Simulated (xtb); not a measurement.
The xtb input:
```
$ xtb mol.xyz --gfn 2 --uhf 2 --opt vtight --json

# file mol.xyz
2

Cl     1.00587972    -0.01645686    -0.02702034
Cl    -0.99509604     0.01298493    -0.00043593
```

### Question
This run sets Cl₂ to a triplet, an excited state (the ground state is a singlet). What does it give for the total energy at the end of the optimisation?

### Answer

```yaml
total_energy_at_the_end_of_the_optimisation: -8.995768 Ha
```
